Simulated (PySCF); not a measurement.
Mapped SMILES: `[SiH3:1][O:2][SiH2:3][CH:4]1[CH2:5][CH2:6][CH2:7]1`; H(Xn) means a hydrogen on atom n. Ha(C5), Ha(C6), Ha(C7) are cis to Si3 on the ring; Hb(C5), Hb(C6), Hb(C7) are trans to Si3 on the ring.

- geometry from GFN2-xTB
- shielding tensors at PBE0/pcSseg-1 (GIAO)
- code: PySCF 2.14.0 with density-fitted response routines
- no solvent model, fast rotation and ring inversion assumed for equivalent nuclei, non-relativistic, one conformer

Predict the 2D correlation tables (HSQC, COSY, HMBC).

Answers



HSQC (one-bond C–H):
```
                  δH            δC
2.46 (Hb(C5)/Hb(C7))  21.4 (C5/C7)
       2.17 (Ha(C6))     21.0 (C6)
       2.04 (Hb(C6))     21.0 (C6)
        2.00 (H(C4))     20.2 (C4)
1.80 (Ha(C5)/Ha(C7))  21.4 (C5/C7)
```

COSY cross peaks (H two or three bonds apart, from the bond graph; peaks can be absent where the dihedral angle is near 90°):
```
                  δH                    δH
       5.06 (H(Si3))          2.00 (H(C4))
2.46 (Hb(C5)/Hb(C7))         2.17 (Ha(C6))
2.46 (Hb(C5)/Hb(C7))         2.04 (Hb(C6))
2.46 (Hb(C5)/Hb(C7))          2.00 (H(C4))
2.46 (Hb(C5)/Hb(C7))  1.80 (Ha(C5)/Ha(C7))
       2.17 (Ha(C6))         2.04 (Hb(C6))
       2.17 (Ha(C6))  1.80 (Ha(C5)/Ha(C7))
       2.04 (Hb(C6))  1.80 (Ha(C5)/Ha(C7))
        2.00 (H(C4))  1.80 (Ha(C5)/Ha(C7))
```

HMBC (two and three bonds, from the bond graph):
```
                  δH                                  δC
       5.06 (H(Si3))             21.4 (C5/C7), 20.2 (C4)
2.46 (Hb(C5)/Hb(C7))  21.4 (C5/C7), 21.0 (C6), 20.2 (C4)
       2.17 (Ha(C6))             21.4 (C5/C7), 20.2 (C4)
       2.04 (Hb(C6))             21.4 (C5/C7), 20.2 (C4)
        2.00 (H(C4))             21.4 (C5/C7), 21.0 (C6)
1.80 (Ha(C5)/Ha(C7))  21.4 (C5/C7), 21.0 (C6), 20.2 (C4)
```

Shifts are taken against calculated references (same method and geometry level): ¹H (31.72 ppm) and ¹³C (186.93 ppm) against TMS.

Shifts are as computed. Against solution values, carbons near 30 ppm lie about +3 ppm off and those near 130 ppm about +5 ppm. Of 1211 compounds with measured shifts, 218 miss one by over three times the rms of a fit or turn the order of signals round; such compounds aren't used in these exercises.

Cost: the PBE0/pcSseg-1 NMR shielding run behind this (19 atoms in its input) took 37 s on one thread of Arm Neoverse V1, with a peak memory of 1 GiB. The host was shared, so the time is rough.
